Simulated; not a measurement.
Start from `CC[Si](O)(O)OC` and change one atom or group to get `CO[Si](O)(O)O`.

PBE0-D4/def2-TZVP geometries, multiplicity 1. Each molecule was computed in one conformer, which needn't be the lowest.

| property | `CC[Si](O)(O)OC` |
| --- | --- |
| size of the dipole moment (PBE/def2-TZVPP) / D | 1.34 |
| HOMO–LUMO gap (PBE0/def2-TZVPP) / eV | 8.82 |
| HOMO energy (B3LYP/def2-TZVPP) / eV | -7.83 |
| HOMO–LUMO gap (ωB97M-V/def2-TZVPP) / eV | 12.56 |
| LUMO energy (B3LYP/def2-TZVPP) / eV | 0.42 |
| HOMO energy (ωB97M-V/def2-TZVPP) / eV | -10.36 |

**Question.** Give the same properties after the change, and the shifts. (Estimate.)

**Answer.** The program gave:
| property | `CO[Si](O)(O)O` | shift |
| --- | --- | --- |
| size of the dipole moment (PBE/def2-TZVPP) / D | 0.25 | -1.09 |
| HOMO–LUMO gap (PBE0/def2-TZVPP) / eV | 8.72 | -0.10 |
| HOMO energy (B3LYP/def2-TZVPP) / eV | -8.05 | -0.22 |
| HOMO–LUMO gap (ωB97M-V/def2-TZVPP) / eV | 12.59 | 0.03 |
| LUMO energy (B3LYP/def2-TZVPP) / eV | 0.04 | -0.38 |
| HOMO energy (ωB97M-V/def2-TZVPP) / eV | -10.73 | -0.37 |

With PBE0 the HOMO falls by 0.25 eV and the LUMO falls by 0.35 eV, so the gap narrows by about 0.10 eV. PBE moves the HOMO by -0.09 eV and ωB97M-V by -0.37 eV. Dipoles are sizes alone; their direction can turn.

B3LYP here is the variant with VWN-RPA as its local correlation; programs differ in this.

Positive LUMOs are unbound, so they and the gaps depend on the basis.

Wall-clock times of runs on species here (12 to 17 atoms): PBE0-D4/def2-TZVPP single point (2 runs), 3 to 3.4 s each on 3 to 4 threads, plus one NVIDIA H100 GPU for one of the runs; PBE0-D4/def2-TZVP vibrational analysis, 3.2 min on 4 threads. The processor was Arm Neoverse V2 (where recorded). Some hosts and some GPUs were shared, and the program was a development build.
